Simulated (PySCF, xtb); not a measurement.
C₂H₂BF₂N, SMILES FB1C=N[C@H]1F.

xtb with GFN2-xTB at its own geometry gives an orbital gap of 2.87 eV and a dipole moment of 1.81 D.

Coordinates come from a PBE0-D3(BJ)/def2-SVP optimisation. The structure was generated by enumeration; whether it is a known compound was not checked.

Question: What does PBE/def2-TZVP (PySCF) give? (Estimate from the structure and the level; the computed values follow.)

Answer: gap 3.52 eV (levels -6.63 and -3.12 eV), dipole 2.30 D.
